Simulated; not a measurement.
Ideal-gas functions of H5OPSSi, SMILES `O[SiH2]PS` at 298.15 K and 1 bar, from a frequency run at PBE0-D4/def2-TZVP.

Molar mass 112.17 g/mol, point group C1 (symmetry number 1), electronic degeneracy 1, moments of inertia 100.239, 229.016, 304.95 u Å². Harmonic wavenumbers (cm⁻¹, unscaled): 77, 116, 167, 232, 321, 436, 482, 495, 671, 730, 765, 850, 894, 908, 927, 947, 2211, 2242, 2402, 2712, 3893.

Use S(trans) = R[1.5 ln M + 2.5 ln T − 1.1517]; rotational temperatures θ = 24.2544 K / I; S(rot) = R[ln(√π/σ · √(T³/θAθBθC)) + 1.5]; for each mode x = 1.438777 ν̃/T, S = R[x/(eˣ − 1) − ln(1 − e⁻ˣ)] and H = RT x/(eˣ − 1); 1 cm⁻¹ = 0.0119627 kJ/mol; R = 8.31446 J/(mol·K).

**Question.** By hand: the entropy, in J/(mol·K).

**Answer.** Translation 167.7. Rotation: θ = 0.242, 0.1059, 0.0795 K, giving 114.0. Vibration, mode by mode: 16.59, 13.25, 10.33, 7.80, 5.46, 3.51, 2.95, 2.81, 1.43, 1.14, 0.99, 0.71, 0.60, 0.57, 0.52, 0.48, 0.00, 0.00, 0.00, 0.00, 0.00, in all 69.2. Electronic 0.0. Sum 350.9 J/(mol·K).

**Question.** By hand: H − E and G − E in kJ/mol, counted from the electronic energy.

**Answer.** Zero-point energy ½ × 22478 × 0.0119627 = 134.4; thermal vibration 11.4; translation, rotation and pV give 4 RT = 9.9. H − E = 155.7 kJ/mol, and G − E = 155.7 − 298.15 × 350.9/1000 = 51.1 kJ/mol.

Vibration gives 20 % of the entropy, 29.8 J/(mol·K) of it from the modes under 150 cm⁻¹: soft modes count most, and the harmonic formula is weakest for them. The sum counts one conformer and one mirror image; others add a mixing term.

Wall-clock times of runs on this molecule (9 atoms): PBE0-D4/def2-TZVP relaxation, 41 s; PBE0-D4/def2-TZVP vibrational analysis, 2.3 min. They ran on 2 threads of Intel Xeon at 2.6 GHz. The hosts were shared with other jobs. The program was a development build.
